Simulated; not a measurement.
Al(NCO)3 (AlC₃N₃O₃). Total charge 0; singlet. Geometry PBE0-D4/def2-SVP.

```tsv
atom	x (Å)	y (Å)	z (Å)
Al1	0.0022	-0.0008	-0.0012
N2	-0.0360	1.6751	0.5185
C3	-0.0624	2.8224	0.8759
O4	-0.0880	3.9348	1.2224
N5	-1.3127	-0.6501	-0.9655
C6	-2.2166	-1.0891	-1.6249
O7	-3.0930	-1.5150	-2.2643
N8	1.3543	-1.0273	0.4441
C9	2.2782	-1.7329	0.7494
O10	3.1740	-2.4170	1.0455
```

(1) Estimate the orbital energies around the gap (eV) with HF/STO-3G, HF/6-31G, PBE-D4/def2-TZVP, revPBE-D4/def2-TZVP, PBE0-D4/def2-SVP.

Answers

(1) 
| orbital | HF/STO-3G | HF/6-31G | PBE-D4/def2-TZVP | revPBE-D4/def2-TZVP | PBE0-D4/def2-SVP |
| --- | --- | --- | --- | --- | --- |
| HOMO−5 | -9.28 | -13.14 | -8.27 | -8.18 | -9.60 |
| HOMO−4 | -8.78 | -12.85 | -7.98 | -7.89 | -9.31 |
| HOMO−3 | -8.77 | -12.84 | -7.98 | -7.89 | -9.31 |
| HOMO−2 | -8.40 | -12.48 | -7.78 | -7.69 | -9.05 |
| HOMO−1 | -8.40 | -12.48 | -7.78 | -7.69 | -9.05 |
| HOMO | -8.32 | -12.11 | -7.43 | -7.34 | -8.70 |
| LUMO | 6.37 | 1.25 | -2.37 | -2.21 | -1.47 |
| LUMO+1 | 9.12 | 2.19 | -1.60 | -1.45 | -0.43 |
| LUMO+2 | 9.56 | 3.65 | -0.69 | -0.56 | 0.52 |
| LUMO+3 | 9.57 | 3.65 | -0.69 | -0.56 | 0.52 |
| LUMO+4 | 10.39 | 4.96 | 0.01 | 0.13 | 1.47 |
| LUMO+5 | 10.39 | 5.19 | 0.01 | 0.13 | 1.47 |

Cost: 5 timed runs behind this (inputs of 10 atoms) needed 0.3 to 3.3 s of wall time each (median 2 s), on 4 threads of AMD EPYC 7R43. For example: PBE0-D4/def2-SVP single point, 2 s; PBE-D4/def2-TZVP single point, 3.2 s; revPBE-D4/def2-TZVP single point, 3.3 s. The times give a sense of scale, and aren't a controlled comparison. The hosts were shared with other jobs. The program was a development build.
